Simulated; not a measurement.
Reactions of `[AlH2][CH]=CB[SiH3]`.

Program: an electronic-structure code. Geometries: PBE0-D4/def2-TZVP. ΔE: electronic, gas phase. CCSD(T)/CBS is the MP2 limit (def2-TZVPP, def2-QZVPP) plus CCSD(T) − MP2 in def2-TZVPP, frozen cores. This one scheme is used for every species. Double bonds are as drawn, so ΔE can hold a change between cis and trans. DFT in def2-TZVPP. Each species was taken in one conformer, which may not be the lowest.

| reaction | CCSD(T)/CBS(def2) (kJ/mol) |
| --- | --- |
| `[AlH2]/[CH]=C/B[SiH3]` + `[AlH2][SiH3]` → `[SiH3][BH][AlH][SiH3]` + `C=[CH][AlH2]` | 30 |
| `[AlH2]/[CH]=C/B[SiH3]` + `C[SiH2]O` → `C[SiH2]OB[SiH3]` + `C=[CH][AlH2]` | -117 |
| `[AlH2]/[CH]=C/B[SiH3]` + `OCF` → `FCOB[SiH3]` + `C=[CH][AlH2]` | -108 |
| `[AlH2]/[CH]=C/B[SiH3]` + `CNC` → `CN(C)B[SiH3]` + `C=[CH][AlH2]` | ? |

Q: Fill in the missing values. (An estimate is asked.)

A: Computed: `[AlH2]/[CH]=C/B[SiH3]` + `CNC` → `CN(C)B[SiH3]` + `C=[CH][AlH2]`: -145.8 kJ/mol.

Largest T1 diagnostic: 0.014, for `[SiH3][BH][AlH][SiH3]`.

Wall-clock times of runs on species here: PBE0-D4/def2-TZVP vibrational analysis (7 runs), 24 s to 2.9 min each. They ran on 2 to 4 threads of Arm Neoverse V2 or virtual AMD Turin (where recorded). Some shared hosts; development build.
